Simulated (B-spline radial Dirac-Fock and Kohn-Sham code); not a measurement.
Fr⁵⁺: non-radiative channels of the 4s vacancy

System: francium as Fr⁵⁺ in the configuration [Xe] 4f14 5d10 6s2 6p2.

Input file task.json (cfg lists n, l and occupation; rrms is the nuclear radius in fm):

```json
{"items": [{
  "Z": 87,
  "q": 5,
  "cfg": [[1, 0, 2], [2, 0, 2], [2, 1, 6], [3, 0, 2], [3, 1, 6], [3, 2, 10], [4, 0, 2], [4, 1, 6], [4, 2, 10], [4, 3, 14], [5, 0, 2], [5, 1, 6], [5, 2, 10], [6, 0, 2], [6, 1, 2]],
  "A": 223,
  "rrms": 5.6951,
  "do": ["binding", "quiet", "decay"],
  "holes": ["K", "L1", "L2", "L3", "M1", "M2", "M3", "M4", "M5", "N1", "N2", "N3", "N4", "N5", "N6", "N7"]
}]}
```

Run with: `python xray_run.py task.json out`

Method: independent-particle radiative and Coulomb Auger rates from relativistic LDA hole-state orbitals, with Dirac-Fock energies. Computed with a radial finite-basis atomic code. Kinetic energies are configuration averages from the vacuum level; the two-hole energies are estimated from single-hole states.

```csv
transition,kinetic energy (eV),width (meV),share (%)
N1-N2O4,1.89,1210,9.8
N1-N2O5,7.11,1920,15.5
N1-N3O2,45.61,1010,8.2
N1-N2P1,49.03,175,1.4
N1-N3O3,83.40,1000,8.1
N1-N3O4,169.7,875,7.1
N1-N3O5,175.3,1100,8.9
N1-N4O1,226.4,315,2.5
N1-N5O1,257.7,441,3.6
N1-N5O2,314.8,175,1.4
N1-N6N7,543.9,313,2.5
N1-N7N7,552.2,268,2.2
N1-N6O1,571.1,366,3.0
N1-N7O1,578.5,476,3.9
N1-N6O3,665.7,208,1.7
N1-N7O3,673.2,222,1.8
```

Coster-Kronig rates are the weakest part of this model and often come out 1.5 to 2.5 times too large. Channels within a few eV of threshold rest on estimated energies and may be closed in reality. The listed channels hold 82 % of the non-radiative rate. Summed by principal shells, of 12.4 eV in all: NNO 81.1 %, NNN 9.2 %, NNP 7.0 %, NOO 2.3 %, NOP 0.4 %.
